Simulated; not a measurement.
Values are calculated unless marked as measured or tabulated.
All-electron atom: Es LXXVIII in [Ne] 3s2 3p5 3d4 4d1 (not the ground configuration). Code: a radial shooting solver on a logarithmic mesh with Libxc functionals. Model: scalar-relativistic Kohn-Sham, exchange-only r2SCAN, spin-polarised, spherical densities, finite nucleus; open shells are filled with parallel spins first (spin-orbit coupling, left out, can overturn this in heavy ions); meta-GGA in the generalised Kohn-Sham scheme; Fermi nuclear charge, rms radius 5.85 fm (estimated from 0.836 A^(1/3) + 0.57 fm).

Unscreened Slater integrals over Kohn-Sham orbitals (hartree). They are taken over the spin-up orbitals. Empty in this configuration: 4s.

| integral | value |
|---|---|
| F0(4d,4d) | 3.6327 |
| F2(4d,4d) | 1.8299 |
| F4(4d,4d) | 1.2511 |
| F0(4d,3d) | 4.5854 |
| F2(4d,3d) | 1.4801 |
| F4(4d,3d) | 0.76704 |
| G0(4d,3d) | 0.45291 |
| G2(4d,3d) | 0.60446 |
| G4(4d,3d) | 0.48488 |
| F0(4d,3p) | 4.4556 |
| F2(4d,3p) | 1.4733 |
| G1(4d,3p) | 0.37524 |
| G3(4d,3p) | 0.39273 |
| F0(4d,3s) | 4.4834 |
| G2(4d,3s) | 0.34834 |
| F0(4d,4s) | 3.6463 |
| G2(4d,4s) | 1.7835 |
| F0(3d,3d) | 7.6871 |
| F2(3d,3d) | 3.9781 |
| F4(3d,3d) | 2.5748 |
| F0(3d,3p) | 7.1741 |
| F2(3d,3p) | 3.4400 |
| G1(3d,3p) | 3.6675 |
| G3(3d,3p) | 2.4605 |
| F0(3d,3s) | 7.2973 |
| G2(3d,3s) | 3.0684 |
| F0(3d,4s) | 4.5610 |
| G2(3d,4s) | 0.46422 |
| F0(3p,3p) | 6.8913 |
| F2(3p,3p) | 3.4188 |
| F0(3p,3s) | 6.9772 |
| G1(3p,3s) | 4.5393 |
| F0(3p,4s) | 4.4753 |
| G1(3p,4s) | 0.48271 |
| F0(3s,3s) | 7.0836 |
| F0(3s,4s) | 4.5013 |
| G0(3s,4s) | 0.37082 |
| F0(4s,4s) | 3.6745 |

Derived for the open shells (J is the average intra-shell exchange parameter used in DFT+U). 3p: J = F2/5 = 0.6838 hartree. 3d: Racah B = F2/49 - 5 F4/441 = 0.05199 hartree, C = 35 F4/441 = 0.2044 hartree, C/B = 3.93, F4/F2 = 0.647, J = (F2 + F4)/14 = 0.4681 hartree. 4d: Racah B = F2/49 - 5 F4/441 = 0.02316 hartree, C = 35 F4/441 = 0.09929 hartree, C/B = 4.29, F4/F2 = 0.684, J = (F2 + F4)/14 = 0.2201 hartree.

Cost: the calculation behind this took 0.19 s (wall time) on one thread of Intel Xeon Platinum 8259CL. The host was shared with other jobs.
